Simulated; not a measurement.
Bond length: PBE against PBE0 for 8 species with Si–Si bonds (Å; each level at its own relaxed geometries; where no basis is named, def2-TZVP; DFT functionals carry a dispersion term only where D3 is named).

```csv
species,quantity,PBE
"C2H11NSi2 (SMILES C[SiH2][SiH2]CN), singlet",mean Si–Si bond,2.355
"C2H12Si3 (SMILES C[Si@@H]([SiH3])C[SiH3]), singlet",mean Si–Si bond,2.356
"H6O2Si2 (SMILES O[SiH2][SiH2]O), singlet",mean Si–Si bond,2.350
"CH7ClSi2 (SMILES C[Si@H]([SiH3])Cl), singlet",mean Si–Si bond,2.352
"CH12Si4 (SMILES C[Si]([SiH3])([SiH3])[SiH3]), singlet",mean Si–Si bond,2.353
"H8O2Si3 (SMILES O[SiH2][SiH2][SiH2]O), singlet",mean Si–Si bond,2.359
"H8O3Si3 (SMILES O[SiH2]O[Si@H](O)[SiH3]), singlet",mean Si–Si bond,2.354
"CH9NSi2 (SMILES CN[SiH2][SiH3]), singlet",mean Si–Si bond,2.356
```

Q: Predict the sign and size of the difference between PBE and PBE0 for these rows.

A: Over these rows PBE lies above PBE0 in 8 and below it in 0. Mean signed difference +0.009 Å (median +0.009), mean absolute 0.009 Å. In every row the difference rounds to +0.009 Å.

| species | quantity | PBE | PBE0 | PBE − PBE0 |
|---|---|---|---|---|
| C2H11NSi2 (SMILES C[SiH2][SiH2]CN), singlet | mean Si–Si bond | 2.355 | 2.346 | +0.009 |
| C2H12Si3 (SMILES C[Si@@H]([SiH3])C[SiH3]), singlet | mean Si–Si bond | 2.356 | 2.348 | +0.009 |
| H6O2Si2 (SMILES O[SiH2][SiH2]O), singlet | mean Si–Si bond | 2.350 | 2.341 | +0.009 |
| CH7ClSi2 (SMILES C[Si@H]([SiH3])Cl), singlet | mean Si–Si bond | 2.352 | 2.343 | +0.009 |
| CH12Si4 (SMILES C[Si]([SiH3])([SiH3])[SiH3]), singlet | mean Si–Si bond | 2.353 | 2.344 | +0.009 |
| H8O2Si3 (SMILES O[SiH2][SiH2][SiH2]O), singlet | mean Si–Si bond | 2.359 | 2.350 | +0.009 |
| H8O3Si3 (SMILES O[SiH2]O[Si@H](O)[SiH3]), singlet | mean Si–Si bond | 2.354 | 2.345 | +0.009 |
| CH9NSi2 (SMILES CN[SiH2][SiH3]), singlet | mean Si–Si bond | 2.356 | 2.348 | +0.009 |

PBE0 is itself an approximate functional, so these are differences between two approximations. How the rows were picked: each rests on the lowest structure that PBE0 found for a species, here main-group singlets alone whose bonds of this kind lie within 0.06 Å of each other, and only if it has the bonds drawn (isomer and cluster sets apart). 102 such values of this class stand on points that pass the checks (modes over 15 cm⁻¹, clear bonding, no singlet with degenerate open orbitals and, where defined, T1 under 0.022 for singlets or 0.03 for open shells and <S²> within 0.1 of the pure value); species with a large T1 in CCSD(T) are not taken. For 101 of them PBE reaches like points (same bonds, angles within 12°, torsions within 30°, angle sums at three-coordinate atoms within 8°) that pass too; the other 1 are left out, so the spread may be understated. These 8, one a species, are a random draw from those not tabulated elsewhere. Differences are taken before rounding.
